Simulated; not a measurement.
Q: Coulomb parameter of the 3d shell of the manganese ion Mn2+ in the model configuration [Ar] 3d4 4p1, as a second difference U = [E(n + 0.25) + E(n - 0.25) - 2 E(n)] / (0.25)^2 with all orbitals relaxed. "Bare": the charge of the atom changes with n. "Screened": the 4p shell takes up the change at fixed total charge, which measures U(3d,3d) + U(4p,4p) - 2 U(3d,4p). All-electron calculation, scalar-relativistic Kohn-Sham, r2SCAN, spin-unpolarised, spherical densities, finite nucleus; meta-GGA in the generalised Kohn-Sham scheme; Fermi nuclear charge, rms radius 3.7057 fm. Program: a radial shooting solver on a logarithmic mesh with Libxc functionals. Estimate both.

A: U(bare) = 16.669 eV, U(screened by 4p) = 5.086 eV, against the Slater integral F0(3d,3d) = 23.663 eV with frozen orbitals.

Timing: 5 timed runs behind this took 0.08 s of wall time each, on one thread (processor not recorded).
